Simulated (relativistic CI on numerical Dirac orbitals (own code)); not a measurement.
# Electric-dipole transitions in Lv CVIII

Method of calculation: Dirac-Coulomb-Breit CI, KLI orbitals optimised for each configuration, a model potential for QED, unscaled Slater integrals (own radial code, finite nucleus).

Configuration list (outside the closed core 1s2): 2s²2p⁵, 2s2p⁶, 2s²2p⁴3s, 2s²2p⁴3p, 2s²2p⁴3d, 2p⁶3s, 2s2p⁵3s, 2p⁶3p, 2s²2p⁴4s, 2s²2p⁴4p, 2s²2p³3s², 2p⁶3d, 2s2p⁵3p, 2s²2p⁴4d, 2s²2p⁴4f, 2s²2p³3s3p, 2s2p⁵3d, 2s²2p⁴5s, 2s²2p³3s3d, 2s²2p⁴5p, 2s²2p³3p², 2s²2p⁴5d, 2s²2p⁴5f, 2s²2p⁴5g, 2s²2p³3p3d, 2s²2p³3d², 2s2p⁴3s², 2s2p⁵4s, 2s2p⁴3s3p, 2s2p⁵4p, 2s2p⁵4d, 2s2p⁵4f, 2s2p⁴3s3d, 2s2p⁴3p², 2s2p⁴3p3d, 2s2p⁵5s. Levels of other configurations are missing.

| λ vac (Å) | Lower | Upper | A (s⁻¹) | log gf | S velocity/length |
| --- | --- | --- | --- | --- | --- |
| 0.4999 | 2s²2p⁴3s ²P3/2 [5] | 2s²2p³3s3d ²D°5/2 [213] | 1.38e+16 | 0.49 | 1.00 |
| 0.5001 | 2s²2p⁴3s ⁴P5/2 [4] | 2s²2p³3s3d ⁴D°7/2 [211] | 1.32e+16 | 0.60 | 1.00 |
| 0.5002 | 2s²2p⁴3p ²D°5/2 [7] | 2s²2p³3p3d ²F7/2 [221] | 1.48e+16 | 0.65 | 1.00 |
| 0.5004 | 2s²2p⁴3p ⁴P°3/2 [8] | 2s²2p³3p3d ⁴P5/2 [220] | 1.43e+16 | 0.51 | 1.00 |
| 0.5004 | 2s²2p⁴3s ⁴P5/2 [4] | 2s²2p³3s3d ²D°5/2 [209] | 6.05e+15 | 0.13 | 0.99 |
| 0.5021 | 2s²2p⁵ ²P°1/2 [2] | 2s²2p⁴3d ²P1/2 [154] | 1.77e+16 | 0.13 | 1.00 |
| 0.5023 | 2s²2p⁵ ²P°1/2 [2] | 2s²2p⁴3d ²D3/2 [153] | 1.84e+16 | 0.45 | 1.00 |
| 0.5024 | 2s2p⁶ ²S1/2 [3] | 2s2p⁵3d ²P°3/2 [165] | 1.28e+16 | 0.29 | 0.99 |
| 0.5025 | 2s²2p⁵ ²P°3/2 [1] | 2s²2p⁴3d ²D5/2 [25] | 5.52e+15 | 0.10 | 1.00 |
| 0.5041 | 2s²2p⁵ ²P°3/2 [1] | 2s²2p⁴3d ²P3/2 [24] | 1.28e+16 | 0.29 | 1.00 |
| 0.5042 | 2s²2p⁵ ²P°3/2 [1] | 2s²2p⁴3d ²D5/2 [23] | 1.19e+16 | 0.44 | 1.00 |
| 0.5051 | 2s2p⁶ ²S1/2 [3] | 2s2p⁵3d ²P°1/2 [162] | 1.84e+16 | 0.15 | 0.99 |
| 1.4077 | 2s²2p⁴3p ⁴D°7/2 [10] | 2s²2p⁴4d ⁴F9/2 [42] | 9.27e+14 | 0.44 | 1.00 |
| 1.4416 | 2s²2p⁴3d ²F7/2 [15] | 2s²2p⁴4f ²G°9/2 [47] | 1.91e+15 | 0.77 | 1.00 |
| 1.4424 | 2s²2p⁴3d ²F5/2 [16] | 2s²2p⁴4f ²G°7/2 [48] | 1.46e+15 | 0.56 | 1.00 |
| 1.4425 | 2s²2p⁴3d ²D3/2 [19] | 2s²2p⁴4f ²F°5/2 [53] | 1.82e+15 | 0.53 | 0.99 |
| 1.5415 | 2s²2p⁴3d ⁴F9/2 [20] | 2s²2p⁴4f ⁴G°11/2 [54] | 1.89e+15 | 0.91 | 1.00 |
| 1.5417 | 2s²2p⁴3d ²F7/2 [21] | 2s²2p⁴4f ²G°9/2 [55] | 1.65e+15 | 0.77 | 1.00 |
| 1.5455 | 2s²2p⁴3d ²D5/2 [25] | 2s²2p⁴4f ²F°7/2 [59] | 1.87e+15 | 0.73 | 0.99 |
| 1.5536 | 2s²2p⁴3d ²D5/2 [23] | 2s²2p⁴4f ²F°7/2 [56] | 1.42e+15 | 0.61 | 0.99 |
| 2.9953 | 2s²2p⁴3p ²D°5/2 [7] | 2s²2p⁴3d ²F7/2 [15] | 1.74e+14 | 0.27 | 1.01 |
| 2.9969 | 2s²2p⁴3s ⁴P5/2 [4] | 2s²2p⁴3p ⁴D°7/2 [10] | 2.30e+14 | 0.39 | 1.02 |
| 3.2893 | 2s²2p⁴4d ⁴F9/2 [42] | 2s²2p⁴5f ⁴G°11/2 [102] | 3.51e+14 | 0.83 | 1.00 |
| 3.3251 | 2s²2p⁴4f ²G°9/2 [47] | 2s²2p⁴5g ²H11/2 [105] | 5.78e+14 | 1.06 | 1.00 |
| 3.3264 | 2s²2p⁴4f ²F°5/2 [53] | 2s²2p⁴5g ²G7/2 [120] | 5.53e+14 | 0.87 | 1.00 |
| 3.3265 | 2s²2p⁴4f ²G°7/2 [48] | 2s²2p⁴5g ²H9/2 [107] | 5.04e+14 | 0.92 | 1.00 |
| 3.4115 | 2s²2p⁴4f ⁴G°11/2 [54] | 2s²2p⁴5g ⁴H13/2 [113] | 5.78e+14 | 1.15 | 1.00 |
| 3.4122 | 2s²2p⁴4f ²G°9/2 [55] | 2s²2p⁴5g ²H11/2 [114] | 5.31e+14 | 1.05 | 1.00 |
| 3.4136 | 2s²2p⁴4f ²F°7/2 [59] | 2s²2p⁴5g ²G9/2 [121] | 5.77e+14 | 1.00 | 1.00 |
| 3.4152 | 2s²2p⁴4f ²F°7/2 [56] | 2s²2p⁴5g ²G9/2 [115] | 4.94e+14 | 0.94 | 1.00 |

Terms are leading LS components. Brackets give the number of a level in order of energy, since labels repeat. The list gives strong lines, with weight on those to low levels, among the lowest 309 of 1520 levels, so that lines to higher ones, which can be the strongest, are missing. Levels whose partners in the same complex of configurations lie outside the list can be far off, and so can their lines. Rates are taken at the computed energies, electric ones in the length gauge. A velocity-to-length ratio far from 1 marks an uncertain rate.

At this charge energies of transitions that change n are usually good to better than 1 %, and those within a shell (Δn = 0) to a few per cent.

LS names give the leading component of a level, which can be under half, so a name can repeat, a term be missing and a line seem to break the LS rules.

Run time: the calculation behind this took 4.9 s of wall time on one thread (processor not recorded).
